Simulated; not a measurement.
Someone proposes this structure and relaxes it. C2H9NSi (intended: SMILES CN(C)[SiH3]), torsions set: H5-C1-N2-Si4 = 120 deg, Si4-N2-C3-H8 = 60 deg, C1-N2-Si4-H11 = -120 deg.

```xyz
13

C     -0.7570     1.1082     0.5526
N     -0.5143    -0.0697    -0.2892
C     -0.4453    -1.2781     0.5414
Si     1.0458     0.1382    -1.1755
H     -1.7083     1.5990     0.2540
H     -0.8169     0.8356     1.6307
H      0.0538     1.8550     0.4091
H      0.3841    -1.1876     1.2755
H     -1.3846    -1.3963     1.1242
H     -0.2802    -2.1903    -0.0757
H      0.8032     0.1052    -2.6260
H      1.6513     1.4278    -0.8110
H      1.9684    -0.9471    -0.8100
```
Charge 0, spin multiplicity 1.

Question: Where does a relaxation with PBE0/def2-TZVP, restricted take it?

Answer: After 13 energy evaluations the energy has fallen by 12.6 kcal/mol and the intended bonds are there. The end point (Cs): minimum. The set torsions now read 94, 146, -78°.

Final geometry:
```xyz
13

C     -0.6455     1.1330     0.6847
N      0.0982     0.0018     0.1865
C     -0.4422    -1.2718     0.5948
Si     1.0840     0.1365    -1.2143
H     -1.6798     1.1621     0.3091
H     -0.6944     1.1063     1.7805
H     -0.1582     2.0676     0.3977
H     -0.4884    -1.3350     1.6892
H     -1.4591    -1.4461     0.2113
H      0.1931    -2.0877     0.2429
H      0.3512     0.1171    -2.5200
H      1.8144     1.4293    -1.1381
H      2.0267    -1.0133    -1.2241
```

Bonds are judged by distance (1.2 times the sum of covalent radii, 1.32 for bridging hydrogen, 1.5 where pieces are held stiffly; atoms across a flat four-ring of two O, N, S or halogen bridges, and doubly bridged s-block atoms, are not joined).
